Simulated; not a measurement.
The numbers below are computed, except where a source is named.
Species: neutral praseodymium. Configuration: [Kr] 4d10 4f3 5s2 5p5 6s2 6p1 (not the ground configuration).

Level of theory: Dirac Kohn-Sham, AM05, spin-unpolarised, spherical densities, point nucleus; open shells are shared between the two j in proportion to 2j + 1 (a radial shooting solver on a logarithmic mesh with Libxc functionals).

Energy parts (Ry):
| part | energy |
|---|---|
| total | -18470.6530 |
| kinetic | 19864.8001 |
| electron-nucleus | -45064.1577 |
| Hartree | 7148.4916 |
| exchange-correlation | -419.7870 |

Orbitals (lengths in bohr, moments of r in powers of bohr; r(max) is where P^2 peaks; r(90%) holds 90 % of the orbital's charge):
orbital,occ.,eigenvalue (Ry),<r^2>,r(max),<1/r>,r(90%)
1s1/2,2,-3068.282,0.0007905,0.01542,64.66,0.0435
2s1/2,2,-493.8185,0.01249,0.08747,15.27,0.159
2p1/2,2,-466.8372,0.009138,0.06652,15.26,0.142
2p3/2,4,-431.4441,0.01039,0.07188,13.77,0.150
3s1/2,2,-106.8043,0.08482,0.2495,5.521,0.400
3p1/2,2,-95.32352,0.07973,0.2362,5.437,0.394
3p3/2,4,-88.31222,0.08719,0.2478,5.063,0.411
3d3/2,4,-68.24953,0.07099,0.1985,4.934,0.384
3d5/2,6,-66.73666,0.07310,0.2018,4.839,0.389
4s1/2,2,-21.51524,0.4381,0.5794,2.292,0.896
4p1/2,2,-17.22108,0.4671,0.5878,2.187,0.933
4p3/2,4,-15.70594,0.5088,0.6128,2.062,0.974
4d3/2,4,-8.65170,0.6054,0.6314,1.841,1.09
4d5/2,6,-8.38601,0.6223,0.6397,1.810,1.10
5s1/2,2,-3.22923,2.495,1.347,0.8923,2.14
5p1/2,1.66667,-2.06098,3.153,1.472,0.7891,2.43
5p3/2,3.33333,-1.84252,3.475,1.541,0.7462,2.55
4f5/2,1.28571,-0.48310,1.620,0.6891,1.226,1.92
4f7/2,1.71429,-0.45665,1.668,0.6944,1.213,1.95
6s1/2,2,-0.36620,18.50,3.565,0.3114,5.88
5d3/2,0,-0.36348,8.640,2.069,0.4855,4.23
5d5/2,0,-0.34564,9.017,2.105,0.4752,4.33
6p1/2,0.333333,-0.16959,29.68,4.363,0.2451,7.54
6p3/2,0.666667,-0.15071,32.69,4.564,0.2333,7.91

The highest occupied level is 6p3/2 at -2.051 eV. The configuration is held as typed, so some empty levels lie below it. The density falls to 0.001 e/bohr^3 at r = 5.72 bohr. Summed over all electrons, <r^2> = 107.0 bohr^2, which gives a Langevin (diamagnetic) susceptibility term of -84.7 x 10^-6 cm^3/mol.

Time and hardware: the calculation behind this took 0.2 s of wall time on one thread (processor not recorded).
